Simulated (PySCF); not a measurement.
Computed structure and properties of Ra(NO2)2

System: Ra(NO2)2 (singlet); start: template (D2d). Method: PySCF 2.14.0, RKS B3LYP, Ra CRENBL with ECP78, O def2-SVP, N def2-SVP; non-relativistic Hamiltonian with scalar-relativistic core potentials where named; density fitting; no spin-orbit coupling.

Input of the relaxation:

```python
mol = gto.M(atom='''
Ra    -0.00000     0.00000    -0.00000
O      0.74950     0.74950     2.62400
O     -0.74950    -0.74950     2.62400
N     -0.00000     0.00000     3.31400
O      0.74950    -0.74950    -2.62400
O     -0.74950     0.74950    -2.62400
N      0.00000    -0.00000    -3.31400''',
    basis={'Ra': 'CRENBL', 'O': 'def2-SVP', 'N': 'def2-SVP'},
    ecp={'Ra': 'CRENBL'},
    charge=0, spin=0)
mf = dft.RKS(mol, xc='B3LYP')
mf.grids.atom_grid = (50, 194)
mf = mf.density_fit()  # fitting sets: Ra AutoAux, O def2-universal-JKFIT, N def2-universal-JKFIT
mf.conv_tol = 1e-08; mf.max_cycle = 55
mf.kernel(dm0)  # dm0: converged density of the start geometry
# quasi-Newton relaxation in Cartesian coordinates to a largest gradient under 0.00045 Eh/bohr, steps kept in the point group
```

Run from Python with OMP_NUM_THREADS=2; the lines above give its settings. Where DIIS fails, smearing, a level shift and second-order steps follow.
It took 41 s on 2 threads of Arm Neoverse N1, on a shared host, from the converged density of the start.

Course of the relaxation:

```tsv
step	energy above end (eV)	largest force component within the symmetry (eV/Å)
0	0.0757	0.785
1	0.0444	0.285
2	0.0140	0.297
3	0.0003	0.134
4	0.0000	0.016
5	0.0000	0.002
```

Relaxed geometry (D2d):

```xyz
7

Ra    0.0000    0.0000    0.0000
O     0.7515    0.7515    2.5306
O    -0.7515   -0.7515    2.5306
N     0.0000    0.0000    3.2096
O     0.7515   -0.7515   -2.5306
O    -0.7515    0.7515   -2.5306
N     0.0000    0.0000   -3.2096
```

```csv
contact,Å
Ra1–O2 (NO2),2.745
Ra1–O5 (NO2),2.745
```

On the finer grid (75, 302):

The HOMO is -6.05 eV, the LUMO is -2.15 eV and the dipole about the centre of mass is 0.00 D. The set of Mulliken populations of Ra1 outside the core potential is s 2.19, p 6.19, d 0.41. The D3(BJ) dispersion energy (not in the energies) is -0.248 eV.

```csv
atom,Mulliken (e),Löwdin (e),spin (e)
Ra1,1.21,0.93,0.00
O2,-0.41,-0.30,0.00
O3,-0.41,-0.30,0.00
N4,0.21,0.13,0.00
O5,-0.41,-0.30,0.00
O6,-0.41,-0.30,0.00
N7,0.21,0.13,0.00
```

On the grid (50, 194), as all that follows. Harmonic modes: 2 unstable but soft, so probably a saddle point, though modes this soft are near the noise (counted below −25 cm⁻¹); lowest -28 cm⁻¹ (negative: unstable), highest 1375 cm⁻¹, zero-point energy 0.510 eV.

Taking off one NO2 (charge -1, singlet; the rest: singlet) in vacuum, both parts rigid, costs 7.26 eV; the small basis without counterpoise inflates it. Most of it is the attraction of opposite charges; other ways to part are cheaper, and one spin state was tried for the rest.

Rigid scan of NO2 along the line from its metal:

distance to the donors' midpoint (Å), energy (eV) and a bar:
```
     2.23      0.452 ######
     2.33      0.176 ###
     2.43      0.039 #
     2.53      0.000 
     2.63      0.035 
     2.73      0.118 ##
     2.93      0.370 #####
     3.23      0.831 ############
     3.63      1.449 #####################
     4.13      2.097 ##############################
```

One start shape was tried, so this needn't be the lowest isomer.
